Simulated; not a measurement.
`C[N](C)[ZnH]` + `[NH2][Ga]([NH2])[OH]` → `C[O][Ga]([NH2])[NH2]` + `C[NH][ZnH]`  (substitution at a C–N bond)

Isolated molecules relaxed with PBE0-D4/def2-TZVP; ΔE leaves out vibrations. CCSD(T)/CBS is the MP2 limit (def2-TZVPP, def2-QZVPP) plus CCSD(T) − MP2 in def2-TZVPP, frozen cores. Functionals use def2-TZVPP. For Ga outer-core shells are correlated without core-valence functions, which leaves a few kJ/mol of doubt a bond. Scalar relativity is left out up to krypton. Each species was taken in one conformer, which may not be the lowest.

`C[N](C)[ZnH]`:

Cartesian coordinates in Å:
```
C 0.661 -0.616 -0.959
N 0.113 0.188 0.098
C -1.191 -0.261 0.501
Zn 0.970 1.605 0.840
H 1.653 -0.265 -1.257
H 0.765 -1.673 -0.663
H 0.026 -0.601 -1.861
H -1.175 -1.301 0.867
H -1.597 0.359 1.305
H -1.913 -0.228 -0.332
H 1.689 2.793 1.462
```

`[NH2][Ga]([NH2])[OH]`:

```xyz
9

N     1.176    1.346    0.009
Ga    0.168   -0.160    0.072
N    -1.607   -0.202   -0.329
O     1.037   -1.643    0.566
H     2.071    1.352    0.471
H     0.752    2.258    0.033
H    -2.064   -1.072   -0.547
H    -2.033    0.557   -0.835
H     0.500   -2.436    0.561
```

`C[O][Ga]([NH2])[NH2]`:

Cartesian coordinates in Å:
```
C -0.326 -0.170 -2.068
O -0.860 -0.552 -0.831
Ga -0.099 -0.075 0.714
N 1.468 0.847 0.681
N -0.986 -0.572 2.214
H -0.893 -0.665 -2.864
H -0.397 0.913 -2.239
H 0.727 -0.460 -2.185
H 1.809 1.329 1.496
H 1.768 1.308 -0.162
H -0.514 -0.623 3.102
H -1.698 -1.280 2.143
```

`C[NH][ZnH]`:

Cartesian coordinates in Å:
```
C -1.046 0.138 0.260
N 0.112 -0.354 -0.448
Zn 1.857 0.014 -0.139
H -1.634 -0.666 0.724
H -0.746 0.810 1.069
H -1.727 0.711 -0.385
H -0.141 -0.975 -1.199
H 3.324 0.321 0.119
```

```csv
level,ΔE (eV)
LDA (SPW92),0.39
BLYP-D4,0.29
r2SCANh-D4,0.32
revPBE,0.30
CCSD(T)/def2-SVP,0.34
HF/CBS(def2),0.20
MP2/CBS(def2),0.39
CCSD/CBS(def2),0.32
```

**Question.** What does CCSD(T)/CBS give? (An estimate is asked.)

**Answer.** Computed: +0.34 eV. The listed levels differ from it by 0.05, -0.05, -0.02, -0.04, 0.00, -0.14, 0.05, -0.02 eV.

Largest T1 diagnostic among the species: 0.015.

Leaving LDA and LC-ωPBE aside and taking each functional with its dispersion term where it has one, the values, not all of them listed here, spread over 0.08 eV, from BHLYP-D4 to revPBE-D4. LDA lies +0.07 eV from PBE without D4. In def2-TZVPP, CCSD(T) changes the Hartree–Fock value by +0.13 eV (the triples alone add +0.02 eV) and MP2 by +0.18 eV.

Wall times of runs on species here (8 to 12 atoms): revPBE-D4/def2-TZVPP single point (4 runs), 1.1 to 10 s each on 2 to 4 threads; PBE-D4/def2-TZVPP single point (4 runs), 1.4 to 16 s each on 2 to 4 threads; PBE0-D4/def2-TZVPP single point (4 runs), 1.6 to 12 s each on 2 to 4 threads; CCSD(T)/def2-SVP single point (2 runs), 4.1 to 28 s each on 4 threads; MP2/def2-QZVPP single point (2 runs), 14 to 75 s each on 4 threads; CCSD(T)/def2-TZVPP single point (2 runs), 84 s to 7.4 min each on 4 threads. They ran on various Arm Neoverse and Intel Xeon processors. The hosts were shared, so the times are rough. The program was a development build.
